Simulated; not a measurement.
A set of 12 reactions (ligand exchange), with CCSD(T)/CBS values in kJ/mol:

| reaction | ΔE |
| --- | --- |
| `CCB(N)F` + H₂S → `CCB(F)S` + NH₃ | 46.5 |
| `N=[C]([SeH])[InH2]` + CH₃NH₂ → `C[NH][InH2]` + `N=C[SeH]` | -30.9 |
| `BCO[SiH2][SiH3]` + H₂Te → `[SiH3][SiH2][TeH]` + `BCO` | 12.0 |
| `C[O][InH][CH2]F` + CH₃OH → `C[O][InH][O]C` + `CF` | -69.9 |
| `C[O][Ga]([F])[GaH2]` + H₂S → `C[O][Ga]([F])[SH]` + `[GaH3]` | -29.5 |
| `BCO[SiH2][SiH3]` + `N=CO` → `BN=CO` + `CO[SiH2][SiH3]` | -105.7 |
| `[SiH3][B](Cl)[GaH2]` + `N=CO` → `O/C=N/[SiH3]` + `Cl[BH][GaH2]` | -58.7 |
| `C[O][Al]([F])[SiH3]` + NH₃ → `C[O][Al]([NH2])[SiH3]` + H–F | 94.5 |
| `CCB(N)F` + H₂S → `CCB(N)S` + H–F | 65.8 |
| `CO[B](F)[GaH2]` + HCl → `COB(F)Cl` + `[GaH3]` | -90.6 |
| `BC(C)CC` + `[CH2]1[NH][AlH]1` → `B[N]1[CH2][AlH]1` + `CCCC` | -145.2 |
| `[CH3][SnH2][I]` + `N[SiH3]` → `[CH3][SnH2][NH][SiH3]` + HI | 111.1 |

Program: an electronic-structure code. Geometries: PBE0-D4/def2-TZVP. ΔE: electronic, gas phase. CCSD(T)/CBS is the MP2 limit (def2-TZVPP, def2-QZVPP) plus CCSD(T) − MP2 in def2-TZVPP, frozen cores. This one scheme is used for every species. DFT in def2-TZVPP. B3LYP here is the variant with VWN-RPA as its local correlation; programs differ in this. Elements past krypton have def2 core potentials. For Ga, I, In, Se, Sn, Te outer-core shells are correlated without core-valence functions, which leaves a few kJ/mol of doubt a bond. Scalar relativity is left out up to krypton. Each species was taken in one conformer, which may not be the lowest. Close contacts that the SMILES don't draw, and that count in the energies: O···B 1.68 Å in `BCO`.

Task: Give the mean, mean absolute and largest difference (level minus CCSD(T)/CBS, kJ/mol) for: r2SCAN-D4, B3LYP-D4, ωB97X-V, B2PLYP, PBE, r2SCAN, PBE0, HF/def2-TZVPP, SCS-MP2/def2-TZVPP, CCSD/def2-TZVPP, HF/def2-QZVPP, MP2/def2-QZVPP, MP2/CBS(def2), CCSD/CBS(def2). (Best estimate.)

Result: The calculation gave: 
```json
{"level": "r2SCAN-D4", "mean": "-1.0", "mean absolute": "4.1", "largest": "-10.4"}
{"level": "B3LYP-D4", "mean": "1.4", "mean absolute": "5.6", "largest": "14.2"}
{"level": "ωB97X-V", "mean": "0.9", "mean absolute": "3.8", "largest": "9.6"}
{"level": "B2PLYP", "mean": "0.1", "mean absolute": "5.9", "largest": "13.5"}
{"level": "PBE", "mean": "0.7", "mean absolute": "7.0", "largest": "-15.0"}
{"level": "r2SCAN", "mean": "-0.9", "mean absolute": "4.6", "largest": "-10.5"}
{"level": "PBE0", "mean": "0.8", "mean absolute": "5.3", "largest": "11.8"}
{"level": "HF/def2-TZVPP", "mean": "4.3", "mean absolute": "16.8", "largest": "49.6"}
{"level": "SCS-MP2/def2-TZVPP", "mean": "-2.3", "mean absolute": "5.0", "largest": "-11.5"}
{"level": "CCSD/def2-TZVPP", "mean": "1.0", "mean absolute": "4.7", "largest": "12.3"}
{"level": "HF/def2-QZVPP", "mean": "4.5", "mean absolute": "17.5", "largest": "51.6"}
{"level": "MP2/def2-QZVPP", "mean": "-3.8", "mean absolute": "4.4", "largest": "-9.8"}
{"level": "MP2/CBS(def2)", "mean": "-3.7", "mean absolute": "5.0", "largest": "-10.1"}
{"level": "CCSD/CBS(def2)", "mean": "1.5", "mean absolute": "2.3", "largest": "7.8"}
```

The largest T1 diagnostic in the set is 0.017, for `C[O][InH][O]C` (customary mark 0.02).

CCSD(T)/CBS is a level of theory with its own doubt, and the functionals carry their triple-zeta basis error, so these figures describe this set and don't rank the functionals.

Wall times of runs on species here (2 to 16 atoms): PBE0-D4/def2-TZVPP single point (40 runs), 0.15 to 7.5 s each on 2 to 4 threads; r2SCAN-D4/def2-TZVPP single point (40 runs), 0.45 to 9.6 s each on 2 to 4 threads; wB97X-V/def2-TZVPP single point (40 runs), 0.4 to 16 s each on 2 to 4 threads; MP2/def2-QZVPP single point (28 runs), 3.5 to 45 s each on 2 to 4 threads, plus one NVIDIA H100 GPU for 3 of the runs; PBE0-D4/def2-TZVP relaxation (40 runs), 0.6 s to 3.1 min each on 2 to 4 threads, plus one NVIDIA H100 GPU for 2 of the runs; PBE0-D4/def2-TZVP vibrational analysis (39 runs), 1.2 s to 3.9 min each on 2 to 4 threads, plus one NVIDIA H100 GPU for 2 of the runs. They ran on various AMD EPYC, Arm Neoverse and Intel Xeon processors (where recorded). Some hosts and some GPUs were shared, so the times are rough. The program was a development build.
